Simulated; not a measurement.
## Ligand exchange: C3H7Br + BH2(OH) → C3H8O + BH2Br

Species: C3H7Br (1-bromopropane) `CCCBr`, singlet; BH2(OH), singlet; C3H8O (1-propanol) `CCCO`, singlet; BH2Br `BBr`, singlet. The partners trade Br for OH: C–Br and B–OH bonds give way to C–OH and B–Br.

Shapes, held fixed at every level: PBE0-D4/def2-TZVP. Flexible molecules stand in one conformer, not always the lowest. Programs: an electronic-structure code. Electronic energies: no zero-point or thermal term.

| level | kind | ΔE (kJ/mol) | less CCSD(T)/def2-TZVPP |
| --- | --- | --- | --- |
| PBE-D4/def2-TZVPP | GGA | +92.9 | -0.6 |
| B3LYP-D4/def2-TZVPP | global hybrid | +96.9 | +3.4 |
| PBE0-D4/def2-TZVPP | global hybrid | +91.0 | -2.5 |
| wB97M-V/def2-TZVPP | range-separated hybrid | +95.1 | +1.6 |
| wB97X-V/def2-TZVPP | range-separated hybrid | +91.2 | -2.3 |
| MP2/def2-TZVPP | perturbation theory | +98.8 | +5.3 |
| CCSD(T)/def2-TZVPP | coupled cluster or CI | +93.5 | 0.0 |

The highest level, CCSD(T)/def2-TZVPP, gives ΔE = +93.5 kJ/mol; the levels span +91.0 to +98.8. The column of differences is taken from that level and isn't an error. No measured value is set beside it here. Relativity is left out for Br unless named. Correlated rows may include outer-core shells of Br, which these sets cover unevenly.

Cost: 28 timed runs behind this (inputs of 4 to 12 atoms) needed 0.65 s to 3.4 min of wall time each (median 4.2 s), on 1 to 4 threads of Arm Neoverse V2 (where recorded). Some hosts were shared with other jobs. The program was a development build.
